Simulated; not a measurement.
## Nudged elastic band run: CH₅As

Input:

```yaml
crystal:
  periodic: [false, false, false]
  atoms:
    - { symbol: C, position_ang: [-0.062207, -0.758128, -0.257072] }
    - { symbol: As, position_ang: [0.729377, 0.818608, 0.671555] }
    - { symbol: H, position_ang: [-0.250469, -1.544124, 0.486454] }
    - { symbol: H, position_ang: [0.66722, -1.138388, -0.984631] }
    - { symbol: H, position_ang: [-0.998262, -0.516718, -0.774578] }
    - { symbol: H, position_ang: [-0.57945, 1.28474, 1.315012] }
    - { symbol: H, position_ang: [0.554991, 1.78601, -0.50234] }
basis:
  gaussian: { orbitals: def2-SVPD }
hamiltonian:
  xc: b3lyp
  dispersion: d4
neb:
  order_check: false
  images: 5
  f_tol: 0.05
  max_iterations: 60
  final_atoms:
    - { symbol: C, position_ang: [-0.19036693, -0.72605258, -0.28177238] }
    - { symbol: As, position_ang: [-0.43396452, 1.10339578, 0.47340634] }
    - { symbol: H, position_ang: [-0.54016613, -1.45538874, 0.46138273] }
    - { symbol: H, position_ang: [0.854738, -0.9419658, -0.53426515] }
    - { symbol: H, position_ang: [-0.81122184, -0.82453836, -1.18255203] }
    - { symbol: H, position_ang: [0.67043765, 0.97442502, 1.52525876] }
    - { symbol: H, position_ang: [0.51174376, 1.80212468, -0.50705827] }
  initial_path:
    images:
      - { positions_ang: [[-0.062207, -0.758128, -0.257072], [0.729377, 0.818608, 0.671555], [-0.250469, -1.544124, 0.486454], [0.66722, -1.138388, -0.984631], [-0.998262, -0.516718, -0.774578], [-0.57945, 1.28474, 1.315012], [0.554991, 1.78601, -0.50234]] }
      - { positions_ang: [[-0.07160153, -0.7390038, -0.25432251], [0.56559476, 0.91903036, 0.59570254], [-0.25463358, -1.49538968, 0.5090841], [0.69374784, -1.07817134, -0.97143314], [-1.03053537, -0.56344987, -0.80046948], [-0.56277898, 1.16239318, 1.47451011], [0.72140686, 1.72659115, -0.59867164]] }
      - { positions_ang: [[-0.08099606, -0.71987961, -0.25157302], [0.40181252, 1.01945271, 0.51985009], [-0.25879816, -1.44665536, 0.5317142], [0.72027568, -1.01795468, -0.95823528], [-1.06280873, -0.61018174, -0.82636095], [-0.54610796, 1.04004637, 1.63400823], [0.88782272, 1.66717231, -0.69500327]] }
      - { positions_ang: [[-0.09039059, -0.70075541, -0.24882352], [0.23803028, 1.11987507, 0.44399763], [-0.26296275, -1.39792104, 0.55434431], [0.74680351, -0.95773802, -0.94503742], [-1.0950821, -0.65691361, -0.85225243], [-0.52943694, 0.91769955, 1.79350634], [1.05423858, 1.60775346, -0.79133491]] }
      - { positions_ang: [[-0.12371604, -0.7091878, -0.25980647], [0.01403202, 1.11438197, 0.45380053], [-0.35536387, -1.41707694, 0.52335711], [0.78278168, -0.95248061, -0.80811333], [-1.00046201, -0.71278853, -0.9623523], [-0.12947875, 0.93660804, 1.70409048], [0.87340698, 1.67254387, -0.69657603]] }
      - { positions_ang: [[-0.15704148, -0.71762019, -0.27078943], [-0.20996625, 1.10888888, 0.46360343], [-0.447765, -1.43623284, 0.49236992], [0.81875984, -0.94722321, -0.67118924], [-0.90584193, -0.76866345, -1.07245216], [0.27047945, 0.95551653, 1.61467462], [0.69257537, 1.73733428, -0.60181715]] }
      - { positions_ang: [[-0.19036693, -0.72605258, -0.28177238], [-0.43396452, 1.10339578, 0.47340634], [-0.54016613, -1.45538874, 0.46138273], [0.854738, -0.9419658, -0.53426515], [-0.81122184, -0.82453836, -1.18255203], [0.67043765, 0.97442502, 1.52525876], [0.51174376, 1.80212468, -0.50705827]] }
```

Launched with:

```bash
$ dft run input.yaml --threads 2 --pin off --max-ram 3072MiB --backend cpu --events-out ev --progress --plain --runs-dir out
```

Output, in part (warnings, iteration lines, the closing report on the highest movable image, with atoms numbered from 0):

```
NEB end point (image 0): max|allowed force component| = 6.846e-3 eV/Å (the criterion of neb.relax_end_points is 1.000e-2)
NEB end point (image 6): max|allowed force component| = 1.427e-2 eV/Å (the criterion of neb.relax_end_points is 1.000e-2)
NEB iter   1: max|band force component| = 9.482e0 eV/Å  barrier→ = 3.1954 eV  barrier← = 3.1946 eV  Δτ_max = 0.2000 Å  (166 SCF iters)
NEB iter   2: max|band force component| = 3.519e0 eV/Å  barrier→ = 2.2981 eV  barrier← = 2.2972 eV  Δτ_max = 0.2000 Å  (138 SCF iters)
NEB iter   3: max|band force component| = 1.055e0 eV/Å  barrier→ = 1.6917 eV  barrier← = 1.6908 eV  Δτ_max = 0.2000 Å  (135 SCF iters)
NEB iter   4: max|band force component| = 1.634e0 eV/Å  barrier→ = 1.7763 eV  barrier← = 1.7754 eV  Δτ_max = 0.0728 Å  (135 SCF iters)
NEB iter   5: max|band force component| = 9.730e-1 eV/Å  barrier→ = 1.8565 eV  barrier← = 1.8557 eV  Δτ_max = 0.0730 Å  (127 SCF iters)
NEB iter   6: max|band force component| = 6.133e-1 eV/Å  barrier→ = 1.8463 eV  barrier← = 1.8454 eV  CI = image 2  Δτ_max = 0.0484 Å  (128 SCF iters)
NEB iter   7: max|band force component| = 1.556e-1 eV/Å  barrier→ = 1.8592 eV  barrier← = 1.8584 eV  CI = image 2  Δτ_max = 0.0279 Å  (125 SCF iters)
NEB iter   8: max|band force component| = 5.197e-2 eV/Å  barrier→ = 1.8590 eV  barrier← = 1.8582 eV  CI = image 2  Δτ_max = 0.0081 Å  (124 SCF iters)
NEB iter   9: max|band force component| = 2.066e-2 eV/Å  barrier→ = 1.8589 eV  barrier← = 1.8580 eV  CI = image 2  Δτ_max = 0.0000 Å  (237 SCF iters)
Total energy: -61951.03228046 eV, -2276.6584443891 hartree
Atom 0 at    -0.160977    -0.819496    -0.340663 Å, force     0.003363    -0.020884     0.003665 eV/Å
Atom 1 at     0.182824     0.960177     0.367233 Å, force    -0.008010     0.001423     0.000580 eV/Å
Atom 2 at    -0.251426    -1.502897     0.513156 Å, force    -0.002604     0.003788    -0.001833 eV/Å
Atom 3 at     0.707557    -1.130378    -0.934206 Å, force    -0.001949     0.002484    -0.003589 eV/Å
Atom 4 at    -1.071180    -0.860614    -0.950403 Å, force     0.004527     0.006361    -0.000733 eV/Å
Atom 5 at    -0.301841     1.336153     1.711407 Å, force     0.003243     0.004172     0.002379 eV/Å
Atom 6 at     0.956242     1.949056    -0.412123 Å, force     0.001429     0.002656    -0.000469 eV/Å
Dipole moment:    -0.028466    -0.200328    -0.072712 e Å
```

The run converged. Neighbouring images differ by up to 1.4 eV, so the band resolves the path poorly. A vibrational analysis at the climbing image gives 2 clearly imaginary modes (1003i, 78i cm⁻¹): a point of higher order, so a lower path passes nearby.

Final band (atoms are numbered from 1 in the order of the input):

```
image  path coordinate (Å)  energy (kJ/mol)  height of As2 over the plane of its neighbours (Å)
    0                 0.00              0.0                                               -0.88
    1                 0.55             43.7                                               -0.59
    2                 1.11            179.4                                                0.01
    3                 1.61             53.8                                                0.57
    4                 2.12              5.1                                                0.87
    5                 2.63              2.3                                                0.88
    6                 3.13              0.1                                                0.88
```

Run time: 91 s on 2 threads of Arm Neoverse V1 (shared host), peak memory 0.2 GiB.
